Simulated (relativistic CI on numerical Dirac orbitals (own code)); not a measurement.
Computed by Dirac-Coulomb-Breit CI, KLI orbitals optimised for each configuration, QED by a radiative potential, valence Slater integrals scaled by 0.85, P86 correlation energy added to each configuration (own radial code, finite nucleus).

Configurations in the expansion (outside the closed core [Rn] 5f14 6d10): 7s2.7p2, 7s2.7p.7d, 7s2.7p.8s, 7s.7p3, 7s2.7p.7f, 7s2.7d2, 7s2.7p.8p, 7s2.6f2, 7s2.7p.9s, 7s2.7p.6f, 7p4, 7s2.7p.8d, 7s2.7p.9p, 7s.7p2.7d, 7s2.7f2, 7s2.7p.10s, 7s2.7p.9d, 7s2.7p.10p, 7s2.5g2, 7s2.7p.8f, 7s2.7p.5g, 7s2.8s2, 7s2.6f.7d, 7s.7p2.7f, 7s2.7d.8s, 7s2.5g.6f, 7s2.7d.7f, 7s.7p2.8s, 7s2.8s.8p, 7s2.5g.7d, 7s.7p.8s2. Levels of other configurations are missing.

For a near-neutral ion this model can misplace configurations by up to about 10,000 cm⁻¹ (more where the count of f electrons changes) and terms by 10 to 25 % of their spread. Rates follow the energies as ν³ (E1, M1) or ν⁵ (E2), so they and the lifetimes can be off by large factors. The fine structure of a lone outer electron comes out too small, for d and f at times inverted, and misplaced configurations move strength between like terms.

Outline of the computed level scheme of Lv III. Lowest level of each configuration: 7s2.7p2 3P_0 at 0.0000 eV; 7s2.7p.8s 3P°_0 at 15.4394 eV; 7s2.7p.7d 3F°_2 at 17.4751 eV; 7s2.7p.8p 3D_1 at 18.0666 eV; 7s.7p3 5S°_2 at 19.9181 eV; 7s2.7p.6f 3G_3 at 21.1600 eV; 7s2.7p.9s 3P°_0 at 22.1497 eV; 7s2.7p.8d 3F°_2 at 23.0409 eV; 7s2.7p.9p 3D_1 at 23.2940 eV.

Some strong electric-dipole decays among the lowest 31 levels: 7s.7p3 3D°_1 → 7s2.7p2 3P_0 (1.4e+10 s⁻¹); 7s2.7p.8d 3D°_1 → 7s2.7p2 3P_0 (7.6e+09 s⁻¹); 7s2.7p.7d 3D°_1 → 7s2.7p2 3P_0 (5.1e+09 s⁻¹); 7s2.7p.7d 3F°_3 → 7s2.7p2 1D_2 (2.6e+09 s⁻¹); 7s.7p3 5S°_2 → 7s2.7p2 3P_1 (2.5e+09 s⁻¹); 7s2.7p.8s 3P°_0 → 7s2.7p2 3P_1 (1.6e+09 s⁻¹); 7s2.7p.7d 3D°_2 → 7s2.7p2 3P_1 (1.4e+09 s⁻¹); 7s2.7p.8d 3P°_2 → 7s2.7p2 3P_1 (1.2e+09 s⁻¹).

Rates of lines that live on the mixing of spin multiplicities can be off by large factors.

LS names give the leading component of a level, which can be under half, so a name can repeat, a term be missing and a line seem to break the LS rules.

Run time: a run of the calculation behind this took 5.6 s of wall time on one thread of Arm Neoverse V2. The host was shared with other jobs.
